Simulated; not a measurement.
```yaml
crystal:
  periodic: [false, false, false]
  atoms:
    - {symbol: Cu, position_ang: [1.085451, 0.693219, 1.029857]}
    - {symbol: Cu, position_ang: [-1.403360, 0.801133, 0.623604]}
    - {symbol: Cu, position_ang: [0.252916, 1.026998, -1.265429]}
    - {symbol: Cu, position_ang: [-0.291009, -1.395278, -0.098530]}
    - {symbol: Br, position_ang: [1.386305, 2.779866, -0.097758]}
    - {symbol: Br, position_ang: [0.033696, -0.994783, -2.438127]}
    - {symbol: Br, position_ang: [1.462152, -1.569848, 1.525664]}
    - {symbol: Br, position_ang: [-2.526150, -1.341317, 0.720718]}
basis:
  gaussian: {orbitals: def2-TZVP, initial_orbitals: start.molden}
total_charge: 1
magnetization: {spin_polarized: true, initial_magnetization: 3}
hamiltonian: {xc: pbe0, dispersion: d4}
scf: {omitted_lower_state_checks: [starts]}
output: {orbitals: {seedname: orbitals}}
```

The file start.molden holds the orbitals of an earlier run on this structure, at another level or in another basis.

```sh
$ dft run in.yaml --threads 4 --pin off --events-out ev --progress --plain --max-ram 6963MiB
```

Problem. Does this run fit into the memory that it is given?

Solution. No. It has 372 basis functions, and the program plans for 9 GiB where 7 GiB are given.

Timing: the PBE0-D4/def2-TZVP single point behind this (8 atoms in its input) lasted 6.5 s of wall time on 4 threads of Arm Neoverse V1. The host was shared, and the program was a development build.
